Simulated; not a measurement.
Basis sets compared for trans-Ni(H2O)2(tfac)2 (C10H12F6NiO6). Charge 0, multiplicity 3. Geometry PBE-D4/def2-SVP. The program on 2 threads of AMD EPYC 7R13 on a shared host and a share (18 GiB) of an NVIDIA H100 80GB HBM3; times are rough, and most runs start from earlier orbitals.

```tsv
atom	x (Å)	y (Å)	z (Å)
C1	-2.907	0.009	0.427
C2	-4.242	-0.701	0.343
C3	-2.822	1.196	1.206
C4	-1.660	1.973	1.331
C5	-1.790	3.262	2.177
C6	2.906	-0.006	-0.432
C7	4.244	0.700	-0.342
C8	2.823	-1.197	-1.205
C9	1.660	-1.972	-1.330
C10	1.791	-3.266	-2.171
F11	-2.133	2.964	3.454
F12	-2.759	4.071	1.679
F13	-0.644	3.956	2.204
F14	2.771	-4.065	-1.678
F15	2.119	-2.971	-3.452
F16	0.650	-3.968	-2.182
Ni17	-0.001	0.004	-0.005
O18	-0.224	1.005	-1.870
O19	0.219	-0.997	1.860
O20	-1.938	-0.513	-0.215
O21	-0.508	1.765	0.833
O22	1.936	0.522	0.203
O23	0.505	-1.760	-0.841
H24	-0.361	1.905	-1.509
H25	-1.130	0.690	-2.070
H26	1.125	-0.684	2.064
H27	0.357	-1.898	1.500
H28	-4.494	-1.146	1.329
H29	-4.190	-1.509	-0.409
H30	-5.060	0.002	0.088
H31	-3.730	1.544	1.719
H32	4.173	1.551	0.359
H33	4.542	1.079	-1.342
H34	5.042	0.004	-0.011
H35	3.732	-1.549	-1.711
```

Single mean-field runs in def2-TZVP are fitted with def2-universal-jkfit. Another isomer (triplet) lies 0.15 eV lower at PBE0-D4/def2-TZVP; other spin states weren't run for this one.

Binding counts from free atoms (C triplet, F doublet, Ni triplet, O triplet, H doublet) in the same basis, without a counterpoise term.

```csv
level,functions,energy (Eh),HOMO (eV),LUMO (eV),binding per atom (eV),wall time
PBE-D4/def2-SVP,399,-2944.1874,-4.57,-3.02,4.80,6 s
PBE0-D4/def2-SVP,399,-2944.2045,-6.73,-1.66,4.62,8.5 s
```

(1) Estimate the rows for PBE-D4/def2-TZVP (with forces), PBE0-D4/def2-TZVP.

Answers

(1) 
| level | functions | energy (Eh) | HOMO (eV) | LUMO (eV) | binding per atom (eV) | wall time |
| --- | --- | --- | --- | --- | --- | --- |
| PBE-D4/def2-TZVP (with forces) | 799 | -2946.0757 | -4.85 | -3.44 | 4.67 | 9.5 s |
| PBE0-D4/def2-TZVP | 799 | -2946.0754 | -6.86 | -1.81 | 4.51 | 8.5 s |
